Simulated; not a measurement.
Molecule: C₃H₅FO₂ (charge 0, singlet). 
Geometry from a B3LYP-D3(BJ)/def2-TZVP optimisation:
SMILES: C[C@H](F)C(=O)O
```xyz
11

C     -1.3902    -0.6484     1.0057
C     -0.6170     0.4273     0.2648
F     -1.2563     0.7190    -0.9326
C      0.8218    -0.0055     0.0310
O      1.6172    -0.0944     0.9295
O      1.0969    -0.3001    -1.2475
H     -1.4427    -1.5569     0.4048
H     -0.8979    -0.8733     1.9511
H     -2.4021    -0.2972     1.2039
H     -0.5772     1.3496     0.8488
H      2.0267    -0.5779    -1.2792
```

Property: vertical triplet-singlet gap (E(triplet) - E(singlet); each state is the SCF solution reached for its spin), in kcal/mol. Correlated levels leave the core frozen unless marked. Open shells are spin-unrestricted. No spin-orbit coupling. No relativistic terms. 

```json
[
 {"level": "HF/aug-cc-pVDZ", "program": "unnamed code", "vertical triplet-singlet gap (kcal/mol)": "106.0"},
 {"level": "HF/aug-cc-pVTZ", "program": "unnamed code", "vertical triplet-singlet gap (kcal/mol)": "105.3"},
 {"level": "PBE/def2-TZVPD", "program": "unnamed code", "vertical triplet-singlet gap (kcal/mol)": "119.6"},
 {"level": "B3LYP/def2-TZVPD", "program": "unnamed code", "vertical triplet-singlet gap (kcal/mol)": "121.9"},
 {"level": "BHLYP/def2-TZVPD", "program": "unnamed code", "vertical triplet-singlet gap (kcal/mol)": "119.8"},
 {"level": "wB97M-V/def2-TZVPD", "program": "unnamed code", "vertical triplet-singlet gap (kcal/mol)": "127.5"},
 {"level": "wB97X-V/def2-TZVPD", "program": "unnamed code", "vertical triplet-singlet gap (kcal/mol)": "126.4"},
 {"level": "B2PLYP/def2-TZVPD", "program": "unnamed code", "vertical triplet-singlet gap (kcal/mol)": "128.7"},
 {"level": "CCSD(T)/aug-cc-pVDZ", "program": "unnamed code", "vertical triplet-singlet gap (kcal/mol)": "131.5"}
]
```
